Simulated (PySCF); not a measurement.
# Electron correlation in Np⁷⁰⁺ (neptunium, charge +70)

[Ar] 3d5, high-spin 6S determinant. Calculation: PySCF 2.14, in an even-tempered Gaussian basis (17 s from 22 bohr⁻², ratio 2.5; 13 p from 29 bohr⁻², ratio 2.5; 7 d from 29 bohr⁻², ratio 2.5; 4 f from 110 bohr⁻², ratio 2.7; 3 g from 160 bohr⁻², ratio 2.7); scalar relativity by spin-free X2C-1e. Frozen: [Ne]; 13 electrons correlated; the 27 highest virtual orbitals of each spin left out.

| level | correlation energy (mhartree) |
| --- | --- |
| CCSD | -522.72 |
| (T) | -0.38 |
| CCSD(T) | -523.10 |

Diagnostics: T1 = 6.2e-05, D1 = 0.0001, largest double amplitude 0.014.

Spin-orbit coupling is strong in this species (close to jj coupling), so the high-spin LS determinant is a model state, not a physical level.

Cost of the coupled-cluster step: 190 s of wall time on 1 thread of Neoverse-V1 (shared host), for 13 correlated electrons.

At this charge the one-electron X2C treatment keeps the bare 1/r₁₂, with no two-electron picture change or Breit term. The effect here is smaller than on the frozen 1s shell; and a scalar Hamiltonian misses the large spin-orbit splitting of the p shells.

Spin-orbit coupling is strong in this species, so the high-spin LS determinant is a model state.
